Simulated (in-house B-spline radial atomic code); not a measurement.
Ionisation energies along the 47-electron series, configuration 1s2 2s2 2p6 3s2 3p6 3d10 4s2 4p6 4d10 4f5/2(1), as differences of self-consistent energies. Dirac energy differences include first-order Breit, QED and recoil terms. NIST's values go from ground level to ground level; the uncertainty of those that are theory runs from under 0.1 % in few-electron ions to several per cent in heavy many-electron ones. Computed with a B-spline radial code for spherical atoms: Dirac-Hartree-Fock, jj configuration that fills j = l - 1/2 first, finite nuclei.

For ions that NIST doesn't list, the configuration is carried over from the isoelectronic series.

```tsv
ion	configuration after	ionisation energy (eV)	IE/(q+1)² (eV)	-ε less Coulomb ΔSCF (eV)	Breit and QED recoil part (eV)	tabulated value (eV)	tabulated kind	computed minus tabulated (eV)
Cf51+	[Kr] 4d10	2784.5	1.0298	2.2849	-0.79164	2750	tabulated theory	34
Es52+	[Kr] 4d10	2885.5	1.0272	2.2918	-0.85119	2850	tabulated theory	36
Fm53+	[Kr] 4d10	2988.4	1.0248	2.2985	-0.91318	2950	tabulated theory	38
Md54+	[Kr] 4d10	3092.9	1.0225	2.3049	-0.97764	3050	tabulated theory	43
No55+	[Kr] 4d10	?	?	?	?	?	tabulated theory	?
Lr56+	[Kr] 4d10	3307.3	1.0179	2.3168	-1.1142	3250	tabulated theory	57
Rf57+	[Kr] 4d10	3417.1	1.0158	2.3224	-1.1864	-	-	-
Db58+	[Kr] 4d10	?	?	?	?	-	-	-
Sg59+	[Kr] 4d10	?	?	?	?	-	-	-
Bh60+	[Kr] 4d10	3756.9	1.0096	2.3377	-1.4192	-	-	-
Hs61+	[Kr] 4d10	3873.6	1.0077	2.3424	-1.5024	-	-	-
```

(1) Fill in the row of No55+.

(2) Fill in the row of Db58+.

(3) Fill in the row of Sg59+.

Answers

(1) ionisation energy (eV): 3199.2; IE/(q+1)² (eV): 1.0202; -ε less Coulomb ΔSCF (eV): 2.311; Breit and QED recoil part (eV): -1.0446; tabulated value (eV): 3140; computed minus tabulated (eV): 59.

(2) ionisation energy (eV): 3528.6; IE/(q+1)² (eV): 1.0137; -ε less Coulomb ΔSCF (eV): 2.3277; Breit and QED recoil part (eV): -1.2613.

(3) ionisation energy (eV): 3641.8; IE/(q+1)² (eV): 1.0116; -ε less Coulomb ΔSCF (eV): 2.3328; Breit and QED recoil part (eV): -1.3389.

Run times: 22 timed runs behind this took 0.42 to 1.1 s of wall time each (median 0.68 s), on one thread (processor not recorded).
